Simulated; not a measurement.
Reactions of GaH$_{6}$NOSi (`[NH2][GaH][O][SiH3]`).

Calculated with an electronic-structure code (gas phase, PBE0-D4/def2-TZVP geometries, no zero-point term in ΔE). CCSD(T)/CBS adds triple-zeta CCSD(T) − MP2 to the extrapolated MP2 energy (def2 sets, frozen cores). This one scheme is used for every species, atoms too. For atomizations the MP2-based limit and the directly extrapolated one differ by several kJ/mol either way, and by 10 to 25 for some Ge, Se and Sn compounds, so smaller differences from it don't rank the levels. DFT in def2-TZVPP. No spin–orbit coupling; open shells (•) take unrestricted orbitals. Spin–orbit coupling would lower the free atoms: a little for Cl, O, Si; clearly for Ga. Bonds to Br, Ga, Se are less sure, by a few kJ/mol each and by 10 to 20 or more in all where they break to atoms, as the def2 sets lack core-valence functions. Scalar relativity is left out up to krypton. One conformer a species, not always the lowest.

```
                                                        reaction  PBE-D4 (eV)  CCSD(T)/CBS(def2) (eV)
    `[NH2][GaH][O][SiH3]` + H₂Se → `[NH2][GaH][SeH]` + `O[SiH3]`        -0.36                   -0.29
          `[NH2][GaH][O][SiH3]` + H₂ → `[NH2][GaH2]` + `O[SiH3]`         0.55                    0.65
   `[NH2][GaH][O][SiH3]` + `[OH]`• → `[NH2][Ga][O][SiH3]`• + H₂O        -1.87                   -1.64
              `[NH2][GaH][O][SiH3]` → Ga• + 6 H• + N• + O• + Si•        32.98                   33.30
        `[NH2][GaH][O][SiH3]` + H₂S → `[SiH3][O][GaH][SH]` + NH₃        -0.60                   -0.51
       `[NH2][GaH][O][SiH3]` + Cl• → `[NH2][Ga][O][SiH3]`• + HCl        -1.12                   -0.82
`[NH2][GaH][O][SiH3]` + `O=CO` → `O=CO[SiH3]` + `[NH2][GaH][OH]`         0.27                    0.26
             `[NH2][GaH][O][SiH3]` → `[NH2][GaH][OH]` + `[SiH2]`         3.42                    3.53
      `[NH2][GaH][O][SiH3]` + HBr → `[NH2][GaH][Br]` + `O[SiH3]`        -0.63                   -0.59
     `[NH2][GaH][O][SiH3]` + NH₃ → `[NH2][GaH][NH2]` + `O[SiH3]`         0.43                    0.44
```

Largest T1 diagnostic: 0.016, for `O=CO`.

Wall times of runs on species here (2 to 10 atoms): PBE0-D4/def2-TZVPP single point (20 runs), 0.05 to 4.5 s each on 2 to 4 threads; PBE-D4/def2-TZVPP single point (20 runs), 0.1 to 3.2 s each on 2 to 4 threads; PBE0-D4/def2-TZVP relaxation (20 runs), 0.15 s to 2.8 min each on 2 to 4 threads, plus one NVIDIA H100 GPU for one of the runs; PBE0-D4/def2-TZVP vibrational analysis (20 runs), 0.15 s to 2 min each on 2 to 4 threads, plus one NVIDIA H100 GPU for one of the runs. They ran on various AMD EPYC and Arm Neoverse processors (where recorded). Some hosts and some GPUs were shared, so the times are rough. The program was a development build.
